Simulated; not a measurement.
The gradient vanishes at this geometry of Sn(Me)2Cl2.

```xyz
11

C      1.2463    -1.4769    -0.0153
Sn    -0.5079    -0.2454    -0.1870
C     -0.4688     1.8449     0.2998
Cl    -2.1895    -1.2285     1.1495
Cl    -1.2694    -0.4147    -2.4168
H      1.0298    -2.2854     0.6920
H      2.0884    -0.8742     0.3460
H      1.4741    -1.8894    -1.0046
H     -1.4730     2.2511     0.1356
H      0.2526     2.3533    -0.3510
H     -0.1828     1.9650     1.3517
```
Charge 0, spin multiplicity 1.

Q: A frequency calculation with PBE/def2-TZVP with def2 ECPs, restricted as run follows. What does it show?

A: First-order saddle, 68i cm⁻¹. Modes (cm⁻¹): 68i, 69, 99, 112, 125, 131 (the lowest ones). The lowest imaginary mode moves mainly H6, H8, H7. Stepping along it and relaxing lowers the energy by 0.011 eV: the bonds are kept (that point against this one: another conformation, C–Sn–C–H torsions 60/61/180° against 0/60/120/121/180°), and the point group is then C2v (minimum).
